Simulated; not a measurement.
Sg5+, 101 electrons, occupied as [Rn] 5f14 7s1 (not the ground configuration).

Calculated with a radial shooting solver on a logarithmic mesh with Libxc functionals: scalar-relativistic Kohn-Sham, PBE, spin-polarised, spherical densities, finite nucleus; open shells are filled with parallel spins first (spin-orbit coupling, left out, can overturn this in heavy ions); Fermi nuclear charge, rms radius 5.97 fm (estimated from 0.836 A^(1/3) + 0.57 fm).

Energy parts (hartree):
part                        energy
total                  -40449.4644
kinetic                 51244.6598
electron-nucleus      -105539.0893
Hartree                 14457.2930
exchange-correlation     -612.3280

Orbitals (lengths in bohr, moments of r in powers of bohr; r(max) is where P^2 peaks):
orbital,occ.,eigenvalue (hartree),r(max)
1s up,1,-6091.513,0.006076
1s down,1,-6091.512,0.006076
2s up,1,-1209.152,0.03813
2s down,1,-1209.151,0.03813
2p up,3,-943.0009,0.03432
2p down,3,-943.0004,0.03432
3s up,1,-320.3053,0.1094
3s down,1,-320.3049,0.1094
3p up,3,-248.6341,0.1161
3p down,3,-248.6338,0.1161
3d up,5,-199.8253,0.09577
3d down,5,-199.8249,0.09577
4s up,1,-89.88542,0.2424
4s down,1,-89.88479,0.2424
4p up,3,-66.62893,0.2667
4p down,3,-66.62820,0.2667
4d up,5,-48.02697,0.2692
4d down,5,-48.02616,0.2692
4f up,7,-29.96564,0.2283
4f down,7,-29.96491,0.2283
5s up,1,-23.38163,0.4875
5s down,1,-23.38070,0.4875
5p up,3,-15.78401,0.5516
5p down,3,-15.78299,0.5516
5d up,5,-9.21482,0.6104
5d down,5,-9.21326,0.6103
6s up,1,-5.42357,0.9962
6s down,1,-5.41851,0.9962
6p up,3,-3.52759,1.206
6p down,3,-3.51594,1.204
5f up,7,-3.19557,0.7028
5f down,7,-3.19216,0.7026
7s up,1,-1.88679,2.180
7s down,0,-1.84466,2.176

The highest occupied level is 7s up at -51.342 eV. Spin moment in Bohr magnetons: 1.

The run behind this took 0.38 s (wall time) on one thread (processor not recorded).
